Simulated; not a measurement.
Species: the neodymium ion Nd4+. Configuration: [Xe] 4f2. Method: Dirac Kohn-Sham, B86b exchange with PBE correlation, spin-unpolarised, spherical densities, finite nucleus; open shells fill j = l - 1/2 first; Fermi nuclear charge, rms radius 4.9123 fm; computed with a radial shooting solver on a logarithmic mesh with Libxc functionals.

X-ray form factor f0, the Fourier transform of the density (f0(0) = 56):

sin(theta)/lambda (1/angstrom)  f0 (electrons)
0.05                                    55.386
0.1                                     53.654
0.15                                    51.087
0.2                                     48.054
0.25                                    44.894
0.3                                     41.857
0.4                                     36.586
0.5                                     32.386
0.6                                     28.925
0.8                                     23.438
1                                       19.593
1.25                                    16.510
1.5                                     14.301
2                                       10.498

The run behind this needed 0.12 s of wall time on one thread (processor not recorded).
